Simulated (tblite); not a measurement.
Compound: C5H7F2NOSi.
Numbering: `[N:1]#[C:2][Si@@H:3]1[CH2:4][C@H:5]([F:6])[O:7][CH2:8][C@@H:9]1[F:10]` (hydrogens: H11 on Si3; H12, H13 on C4; H14 on C5; H15, H16 on C8; H17 on C9)

Cartesian coordinates in Å at the GFN2-xTB level; atoms count from 1:
```
atom  x, y, z in Å
N1    -1.0897    3.0265    1.2355
C2    -0.7469    2.2834    0.4352
Si3   -0.1859    1.0879   -0.8858
C4    -1.2774   -0.4731   -0.8638
C5    -0.9329   -1.3614    0.3310
F6    -1.3957   -0.7425    1.4784
O7     0.4012   -1.6790    0.4778
C8     1.2746   -0.6195    0.8322
C9     1.5015    0.3555   -0.3270
F10    2.3785    1.3420    0.0901
H11   -0.1369    1.7670   -2.1780
H12   -1.1132   -1.0600   -1.7669
H13   -2.3397   -0.2383   -0.8129
H14   -1.4572   -2.3267    0.2749
H15    0.8916   -0.0734    1.7028
H16    2.2110   -1.1080    1.1124
H17    2.0103   -0.1682   -1.1457
```

All values are computed: GFN2-xTB (tblite) harmonic vibrations without scaling, gas phase. This tight-binding method is rough: wavenumbers can miss measured ones by several per cent, in bad cases by 10 to 20. Modes of hydrogen on silicon can be 10 to 20 % off. One conformer, not necessarily the lowest.

Harmonic wavenumbers (cm⁻¹): 48.8, 69.1, 85.8, 123.9, 235.4, 244.4, 275.0, 311.3, 335.8, 350.9, 407.4, 464.5, 503.8, 570.4, 583.4, 595.3, 664.2, 703.4, 757.1, 797.0, 901.6, 926.2, 984.2, 1024.9, 1041.2, 1062.1, 1119.6, 1143.3, 1177.9, 1234.7, 1256.8, 1263.7, 1281.7, 1312.2, 1326.5, 1440.8, 1471.1, 2302.9, 2352.0, 2902.7, 2903.7, 2930.1, 2977.9, 2999.2, 3008.0.

A = 1335, B = 1109, C = 829.6 MHz; mass 163.026 u (most abundant isotopes); point group C1, symmetry number 1.

**Question.** Zero-point energy?

**Answer.** ½Σν̃ = 25236 cm⁻¹ = 72.15 kcal/mol.

**Question.** Entropy at 350 K, 1 bar (ideal gas, RRHO, classical rotation)?

**Answer.** Translation 42.00, rotation 30.43, vibration 36.22: S = 108.6 cal/(mol K).

**Question.** And Cp and H(350 K) − H(0)?

**Answer.** Cp = 45.43 cal/(mol K), of which vibrations give 37.48 (their classical limit is 45 R = 89.4); H(350 K) − H(0) = 9.47 kcal/mol without the zero-point energy, 6.69 from vibrations.

**Question.** What must be added to the electronic energy to get the Gibbs energy at 350 K and 1 bar?

**Answer.** ZPE + [H(350 K) − H(0)] − T·S = 72.15 + 9.47 − 38.02 = 43.60 kcal/mol.

**Question.** Which modes carry the vibrational entropy at 350 K?

**Answer.** 48.8 cm⁻¹: 5.18; 69.1 cm⁻¹: 4.49; 85.8 cm⁻¹: 4.07; 123.9 cm⁻¹: 3.35; 235.4 cm⁻¹: 2.13; 244.4 cm⁻¹: 2.06 cal/(mol K); the other 39 give 14.93 together.

**Question.** How do the functions run with temperature in this model?

**Answer.** 
| T (K) | S (cal/(mol K)) | Cp (cal/(mol K)) | H − H(0) (kcal/mol) | G − H(0) (kcal/mol) | ln q(vib) |
| --- | --- | --- | --- | --- | --- |
| 100 | 71.2 | 18.9 | 1.31 | -5.81 | 1.79 |
| 200 | 87.8 | 30.1 | 3.77 | -13.79 | 4.48 |
| 300 | 102.0 | 40.6 | 7.31 | -23.29 | 7.24 |
| 500 | 126.9 | 57.2 | 17.22 | -46.25 | 12.68 |
| 800 | 157.4 | 71.8 | 36.80 | -89.08 | 20.28 |
| 1000 | 174.1 | 77.8 | 51.80 | -122.26 | 24.88 |

q(vib) and H(0) count from the zero-point level.

Hindered rotation and anharmonicity are outside this model. Other conformers, if any are populated, would add a mixing term that is left out. The structure is chiral; the term R ln 2 for an equal mix with its mirror image is left out.

Timing: the GFN2-xTB harmonic vibrations run behind this (17 atoms in its input) needed 1.2 s of wall time on one thread of Arm Neoverse N1. The host was shared, so the time is rough.
